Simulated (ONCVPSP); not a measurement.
Plane-wave convergence, ONCV potential for nitrogen

```
Element                 : nitrogen
Generator               : ONCVPSP 4.0.1
Type                    : optimised norm-conserving Vanderbilt (ONCV)
Functional              : BLYP
Relativity              : scalar-relativistic
Frozen core             : [He]
Valence charge          : 5
Reference configuration : 2s2 2p3
Partial waves           : 2s: rc 1.00 bohr, ncon 4, nbas 9, qcut 7.8 1/bohr, 2 projectors, debl 1.8 Ha; 2p: rc 2.35 bohr, ncon 3, nbas 7, qcut 6.1 1/bohr, 2 projectors, debl 1.5 Ha; d scattering state at 0.2 Ha: rc 2.10 bohr, ncon 3, nbas 7, qcut 3.9 1/bohr, 2 projectors, debl 3.5 Ha
Local potential         : polynomial inside 0.90 bohr (lpopt 5, dvloc0 0 Ha)
Core correction         : Teter function, fcfact 3.5, rcfact 1.6
```

Question: For each optimised wave give the share of its norm inside rc, the residual kinetic energy above qcut (Ha) and the cutoffs (Ha) for errors of 10, 1, 0.1 and 0.01 mHa per electron.

Answer:

```json
{"wave": "2s", "norm inside rc": "0.334", "residual KE": "3.0e-04", "10 mHa": "17.8", "1 mHa": "26.2", "0.1 mHa": "58.2", "0.01 mHa": "221.9"}
{"wave": "s projector 2", "norm inside rc": "0.121", "residual KE": "2.5e-04", "10 mHa": "16.7", "1 mHa": "25.8", "0.1 mHa": "40.4", "0.01 mHa": "194.2"}
{"wave": "2p", "norm inside rc": "0.861", "residual KE": "3.3e-07", "10 mHa": "9.5", "1 mHa": "12.3", "0.1 mHa": "14.5", "0.01 mHa": "16.2"}
{"wave": "p projector 2", "norm inside rc": "0.248", "residual KE": "5.1e-06", "10 mHa": "10.8", "1 mHa": "13.8", "0.1 mHa": "16.1", "0.01 mHa": "18.0"}
{"wave": "d projector 1", "norm inside rc": "0.016", "residual KE": "1.3e-05", "10 mHa": "0.8", "1 mHa": "2.4", "0.1 mHa": "5.2", "0.01 mHa": "8.0"}
{"wave": "d projector 2", "norm inside rc": "0.217", "residual KE": "6.2e-02", "10 mHa": "10.0", "1 mHa": "46.2", "0.1 mHa": "65.6", "0.01 mHa": "not reached"}
```

The occupied waves need 26 Ha and 58 Ha for 1 and 0.1 mHa. 1 of 4 tests not solved or not reliable.

Timing: the ONCVPSP run behind this took 5.4 s of wall time on one thread (processor not recorded).
